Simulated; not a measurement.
## Molecular dynamics of BClFH4N

The input (input.yaml):

```yaml
crystal:
  periodic: [false, false, false]
  atoms:
    - { symbol: B, position_ang: [0.043309, -0.437547, -0.054152] }
    - { symbol: Cl, position_ang: [-0.306232, 0.371133, 2.262955] }
    - { symbol: H, position_ang: [1.033764, 0.177665, -0.341763] }
    - { symbol: F, position_ang: [-1.116374, -0.20368, -0.646895] }
    - { symbol: "N", position_ang: [0.153848, -1.760532, 0.646813] }
    - { symbol: H, position_ang: [-0.596676, -2.422758, 0.457279] }
    - { symbol: H, position_ang: [1.065089, -2.211785, 0.633047] }
    - { symbol: H, position_ang: [-0.057428, -1.041298, 1.732216] }
basis:
  gaussian: { orbitals: def2-SVP }
hamiltonian:
  xc: pbe0
  dispersion: d4
md:
  timestep: 0.5
  n_steps: 200
  ensemble: nve
  temperature: 300.0
  initial_velocities: maxwell_boltzmann
  seed: 11681
```

Command:

```bash
$ dft run input.yaml --threads 1 --pin off --max-ram 2048MiB --backend cpu --events-out ev --progress --plain --runs-dir out
```

It starts at the highest image of a converged band, a first-order saddle point between two minima.

Output, in part (step lines, the closing report, with atoms numbered from 0):

```
md step     0: t =     0.00 fs  T =   300.0 K  F+E_penalty+E_count = -17456.35166369 eV  E_kin = 0.232668 eV  conserved = -17456.11899569 eV  (24 SCF iters)
[... lines left out ...]
Total energy: -17456.53625834 eV, -641.5158750288 hartree
Atom 0 at    -0.086694    -0.222672     0.361892 Å, force     4.329842     0.445719     3.580611 eV/Å
Atom 1 at    -0.303506     0.395617     2.077248 Å, force    -0.778232     0.701787     0.235832 eV/Å
Atom 2 at     1.091802     0.121878     0.050343 Å, force    -1.001363    -0.160751    -0.449089 eV/Å
Atom 3 at    -1.030053    -0.228178    -0.511475 Å, force    -2.470874     0.275114    -1.981348 eV/Å
Atom 4 at     0.113695    -1.877828     0.670348 Å, force     0.799938    -0.810024    -0.633051 eV/Å
Atom 5 at    -0.762013    -2.193861     0.290804 Å, force    -0.388050    -0.835032    -0.437099 eV/Å
Atom 6 at     0.857076    -1.935220    -0.002911 Å, force     0.115055    -0.457062    -1.343463 eV/Å
Atom 7 at     0.487195    -2.564751     1.332481 Å, force    -0.606316     0.840250     1.027607 eV/Å
Dipole moment:     0.217999    -1.189440    -0.232821 e Å
```

The steps, from the saved trajectory:

| time (fs) | T (K) | potential energy less start (eV) | conserved less start (meV/atom) |
| --- | --- | --- | --- |
| 0 | 300 | 0.000 | 0.00 |
| 3 | 223 | 0.060 | 0.08 |
| 6 | 230 | 0.055 | 0.05 |
| 9 | 326 | -0.019 | 0.07 |
| 12 | 553 | -0.196 | 0.01 |
| 15 | 670 | -0.287 | 0.05 |
| 18 | 837 | -0.416 | 0.03 |
| 21 | 1011 | -0.551 | 0.05 |
| 24 | 1227 | -0.719 | -0.03 |
| 27 | 1349 | -0.813 | 0.06 |
| 30 | 1475 | -0.913 | -0.11 |
| 33 | 1125 | -0.640 | -0.07 |
| 36 | 560 | -0.200 | 0.13 |
| 39 | 561 | -0.202 | 0.04 |
| 42 | 1004 | -0.546 | -0.04 |
| 45 | 1337 | -0.805 | -0.04 |
| 48 | 1329 | -0.798 | -0.03 |
| 51 | 1199 | -0.697 | -0.04 |
| 54 | 838 | -0.417 | 0.05 |
| 57 | 580 | -0.217 | 0.02 |
| 60 | 509 | -0.162 | 0.05 |
| 63 | 537 | -0.184 | 0.00 |
| 66 | 497 | -0.153 | -0.02 |
| 69 | 395 | -0.073 | 0.09 |
| 72 | 529 | -0.178 | 0.00 |
| 75 | 709 | -0.317 | 0.03 |
| 78 | 945 | -0.500 | 0.03 |
| 81 | 1190 | -0.690 | -0.05 |
| 84 | 1190 | -0.691 | -0.04 |
| 87 | 972 | -0.521 | 0.03 |
| 90 | 909 | -0.472 | 0.01 |
| 93 | 964 | -0.515 | -0.03 |
| 96 | 844 | -0.423 | -0.09 |
| 99 | 512 | -0.163 | 0.14 |

The run went to its last step. The conserved energy stayed within 0.15 meV per atom of its start (net change 0.12 meV per atom), so the integration is sound. The kinetic energy rose, since the run started high on the potential surface and went downhill. A run of 0.1 ps of so small a system gives no equilibrium averages. The orbitals stay closed-shell, which can raise the energy where a bond breaks towards radicals; this wasn't checked here.

Between its relaxed ends the band would form Cl2–H8 and break B1–Cl2, N5–H8. These pairs go: Cl2–H8 1.53 → 3.15 Å, B1–Cl2 2.48 → 1.84 Å, N5–H8 1.32 → 1.02 Å. In the last frame they stand as before the step (other bonds may differ from the relaxed reactants and products). It ends as one piece, BClFH4N. Pairs count as bonded within 1.25 times the sum of covalent radii (0.12 Å more for H–H).

Last frame:

```xyz
8
Properties=species:S:1:pos:R:3
B -0.087 -0.223 0.362
Cl -0.303 0.396 2.077
H 1.092 0.122 0.050
F -1.030 -0.228 -0.511
N 0.114 -1.878 0.670
H -0.762 -2.194 0.291
H 0.857 -1.935 -0.003
H 0.487 -2.565 1.333
```

The run took 7.7 min on 1 thread of Arm Neoverse V2, with other jobs on the host, peak memory 0.15 GiB.
